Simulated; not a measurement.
`BBCl` + `CN[SiH3]` → `BN(C)[SiH3]` + `BCl` at 298.15 K and 1 bar (cleavage of the B–B bond).

Gas-phase electronic energies from the program, PBE0-D4/def2-TZVP geometries. CBS: MP2 limit from def2 TZ/QZ plus the TZ coupled-cluster correction, frozen cores. This one scheme is used for every species.

```
      species  CCSD(T)/CBS energy (Eh)  H − E (kJ/mol)  S (J/(mol·K))
       `BBCl`               -511.15624           100.6          279.9
   `CN[SiH3]`               -386.04948           224.3          300.3
`BN(C)[SiH3]`               -411.47782           259.5          321.7
        `BCl`               -485.78909            65.8          234.3
```

H − E and S are ideal-gas, rigid-rotor, harmonic terms from PBE0-D4/def2-TZVP, for one conformer and one mirror image of each species. 1 Eh = 2625.50 kJ/mol, R = 8.31446 J/(mol·K).

Problem. By hand: ΔE, ΔH, ΔS and ΔG.

Solution. ΔE = (-411.47782) + (-485.78909) − (-511.15624) − (-386.04948) = -0.06119 Eh = -160.7 kJ/mol. Δ(H − E) = 259.5 + 65.8 − 100.6 − 224.3 = 0.4, so ΔH = -160.3 kJ/mol. ΔS = 321.7 + 234.3 − 279.9 − 300.3 = -24.2 J/(mol·K). ΔG = -160.3 − 298.15 × (-24.2)/1000 = -153.1 kJ/mol.

Problem. By hand: the equilibrium constant, and the temperature at which ΔG would vanish if ΔH and ΔS stayed fixed.

Solution. log₁₀ K = −ΔG/(RT ln 10) = 26.8. ΔG = 0 at ΔH/ΔS = 6624 K, far beyond where these terms or the molecules hold.

ΔH outweighs TΔS. A doubt of 5 kJ/mol in ΔE shifts log₁₀ K by 0.9 here. Other conformers and mirror images would add mixing entropy, several J/(mol·K) or more a flexible species. These are equilibria of isolated gas molecules and say nothing of rates. Largest T1 diagnostic: 0.012 (customary marks: 0.02 for closed shells, 0.045 for open ones).

Wall times of runs on species here (4 to 12 atoms): PBE0-D4/def2-TZVP relaxation (4 runs), 3.1 to 52 s each; PBE0-D4/def2-TZVP vibrational analysis (4 runs), 3.1 s to 3.8 min each. They ran on 2 threads of Arm Neoverse V1 (where recorded). Some hosts were shared, and the program was a development build.
